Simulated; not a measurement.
Species: Si2+. Configuration: [Ne] 3s2. Method: scalar-relativistic Kohn-Sham, r2SCAN, spin-polarised, spherical densities, finite nucleus; meta-GGA in the generalised Kohn-Sham scheme; Fermi nuclear charge, rms radius 3.1224 fm; computed with a radial shooting solver on a logarithmic mesh with Libxc functionals.

Normalised radial functions P(r) = r R(r), r in bohr:

| r | 2s | 2p | 3p |
|---|---|---|---|
| 0.01066 | 0.2517 | 0.0094 | 0.0027 |
| 0.01355 | 0.3064 | 0.0148 | 0.0043 |
| 0.01737 | 0.3707 | 0.0236 | 0.0069 |
| 0.02208 | 0.4388 | 0.0369 | 0.0107 |
| 0.02807 | 0.5086 | 0.0571 | 0.0166 |
| 0.03569 | 0.5735 | 0.0874 | 0.0254 |
| 0.04573 | 0.6239 | 0.1339 | 0.0389 |
| 0.05813 | 0.6405 | 0.1989 | 0.0577 |
| 0.0739 | 0.6058 | 0.2894 | 0.0838 |
| 0.09395 | 0.4981 | 0.4104 | 0.1185 |
| 0.1204 | 0.2914 | 0.5694 | 0.1636 |
| 0.153 | -0.0068 | 0.7521 | 0.2142 |
| 0.1946 | -0.3846 | 0.9500 | 0.2662 |
| 0.2473 | -0.7904 | 1.1352 | 0.3091 |
| 0.317 | -1.1529 | 1.2735 | 0.3275 |
| 0.4029 | -1.3568 | 1.3126 | 0.3011 |
| 0.5122 | -1.3551 | 1.2314 | 0.2155 |
| 0.6512 | -1.1516 | 1.0345 | 0.0653 |
| 0.8344 | -0.8097 | 0.7522 | -0.1449 |
| 1.061 | -0.4685 | 0.4699 | -0.3753 |
| 1.348 | -0.2128 | 0.2416 | -0.5880 |
| 1.714 | -0.0749 | 0.1008 | -0.7136 |
| 2.197 | -0.0179 | 0.0305 | -0.7029 |
| 2.793 | -0.0029 | 0.0066 | -0.5559 |
| 3.55 | -0.0003 | 0.0009 | -0.3401 |
| 4.513 | 0.0000 | 0.0001 | -0.1524 |
| 5.783 | 0.0000 | 0.0000 | -0.0455 |
| 7.352 | 0.0000 | 0.0000 | -0.0096 |

2s: eigenvalue -164.84 eV, 1 radial node at r = 0.152 bohr, <r> = 0.565 bohr, 90 % of the charge inside 0.889 bohr. 2p: eigenvalue -119.03 eV, 0 radial nodes, <r> = 0.535 bohr, 90 % of the charge inside 0.897 bohr. 3p (empty): eigenvalue -20.257 eV, 1 radial node at r = 0.707 bohr, <r> = 2.21 bohr, 90 % of the charge inside 3.32 bohr.

The calculation behind this took 0.11 s (wall time) on one thread (processor not recorded).
